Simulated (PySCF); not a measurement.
Isotope clusters of molecular radical cations, worked from isotope masses and abundances (centroid m/z, relative intensity):

1. 68.0621 (100.0), 69.0655 (5.5)
2. 113.0291 (100.0), 114.0303 (9.9), 115.0269 (3.9)
3. 115.0628 (100.0), 116.0658 (6.0), 117.0675 (0.6)
4. 47.0214 (24.8), 48.0177 (100.0)

Lines and terms under 0.3 % are left out. Candidates, as SMILES:
A. `CCC1C=C1`
B. `C=CCO[SiH2]C#N`
C. `OBF`
D. `O=[N+]([O-])C1CCCC1`

Q: Match clusters and compounds, and give each formula.

A: 
1 = A, C5H8, monoisotopic mass of the neutral 68.0626 u; relative to that species, one 13C gives 5.4 % at +1.
2 = B, C4H7NOSi, monoisotopic mass of the neutral 113.0297 u; relative to that species, one 29Si gives 5.1 % at +1, one 13C gives 4.3 % at +1, one 15N gives 0.4 % at +1 and one 30Si gives 3.3 % at +2.
3 = D, C5H9NO2, monoisotopic mass of the neutral 115.0633 u; relative to that species, one 13C gives 5.4 % at +1, one 15N gives 0.4 % at +1 and one 18O gives 0.4 % at +2.
4 = C, BFH2O, monoisotopic mass of the neutral 48.0183 u; relative to that species, one 10B gives 24.8 % at -1.

Q: Weight all lines of cluster 1 by their intensities. What mean results?

A: 68.117 u over all lines, faint ones too (the ion lacks one electron, 0.0005 u); standard atomic weights give 68.119 g/mol for C5H8.

Q: Give the exact less the nominal mass of each, in mDa.

A: C5H8 +62.6, C4H7NOSi +29.7, BFH2O +18.3, C5H9NO2 +63.3 (neutral, monoisotopic).

Abundances used (%; other tables differ somewhat): 12C 98.93, 13C 1.07; 1H 99.9885, 2H 0.0115; 16O 99.757, 17O 0.038, 18O 0.205; 28Si 92.2297, 29Si 4.6832, 30Si 3.0872; 14N 99.632, 15N 0.368; 10B 19.9, 11B 80.1.

A cluster can't tell isomers apart.

Masses and patterns are calculated from tabulated isotope masses and abundances.

Timing: 4 timed runs behind this (inputs of 5 to 17 atoms) took 26 to 81 s of wall time each, on one thread of Arm Neoverse N1 or Arm Neoverse V1 (where recorded). Some hosts were shared with other jobs.
